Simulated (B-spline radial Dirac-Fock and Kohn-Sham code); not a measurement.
Form factor and incoherent scattering function of Bi¹⁷⁺

System: the Bi¹⁷⁺ ion, [Kr] 4d10 4f14 5s2 5p4.

Input of the calculation (task.json; shells as n, l, electrons):

```json
{"items": [{
  "Z": 83,
  "q": 17,
  "cfg": [[1, 0, 2], [2, 0, 2], [2, 1, 6], [3, 0, 2], [3, 1, 6], [3, 2, 10], [4, 0, 2], [4, 1, 6], [4, 2, 10], [4, 3, 14], [5, 0, 2], [5, 1, 4]],
  "A": 209,
  "rrms": 5.5211,
  "do": ["scatter"],
  "s": [0.0, 0.06, 0.08, 0.1, 0.13, 0.16, 0.2, 0.25, 0.31, 0.39, 0.49, 0.61, 0.77, 0.96, 1.2, 1.51, 1.89, 2.37, 2.97, 3.72, 4.66, 5.83, 7.31],
  "pz": [0, 0.1, 0.2, 0.3, 0.4, 0.5, 0.6, 0.8, 1.0, 1.2, 1.4, 1.6, 1.8, 2.0, 2.5, 3.0, 4.0, 5.0, 7.0, 10.0, 15.0, 20.0, 30.0, 40.0, 60.0, 100.0],
  "hv_scatter": [1000, 5000, 8047.8, 17479.3, 50000, 100000, 200000, 1000000]
}]}
```

Run with: `python xray_run.py task.json out`

The computed values come from an atomic code on a B-spline grid: relativistic Hartree-Fock (Dirac-Fock) wave functions, averaged over the configuration. f₀ is the Fourier transform of the spherical electron density, S the Waller-Hartree incoherent function, and s = sin θ/λ. The electron scattering factor follows from the Mott-Bethe formula f_e = 0.023934 Å⁻¹·(Z − f₀)/s².

```tsv
s (Å⁻¹)	f₀	S	f_e (Å)
0	66.000	0.000	–
0.06	65.692	0.278	115.067
0.08	65.455	0.491	65.612
0.1	65.153	0.759	42.716
0.13	64.581	1.258	26.085
0.16	63.875	1.862	17.880
0.2	62.742	2.801	12.121
0.25	61.055	4.139	8.404
0.31	58.709	5.893	6.050
0.39	55.207	8.327	4.373
0.49	50.555	11.331	3.234
0.61	45.044	14.734	2.441
0.77	38.405	18.850	1.800
0.96	31.903	23.127	1.327
1.2	25.659	27.799	0.953
1.51	20.189	33.014	0.659
1.89	16.293	38.534	0.447
2.37	13.489	44.128	0.296
2.97	10.766	48.954	0.196
3.72	7.916	52.876	0.130
4.66	5.791	56.186	0.085
5.83	4.627	58.944	0.055
7.31	3.702	61.173	0.036
```

f₀ starts at the number of electrons, 66, and has fallen to half at s ≈ 0.93 Å⁻¹. The sum of ⟨r²⟩ over the electrons is 11.65 bohr². For an ion f_e diverges as s goes to zero, because of the net charge.
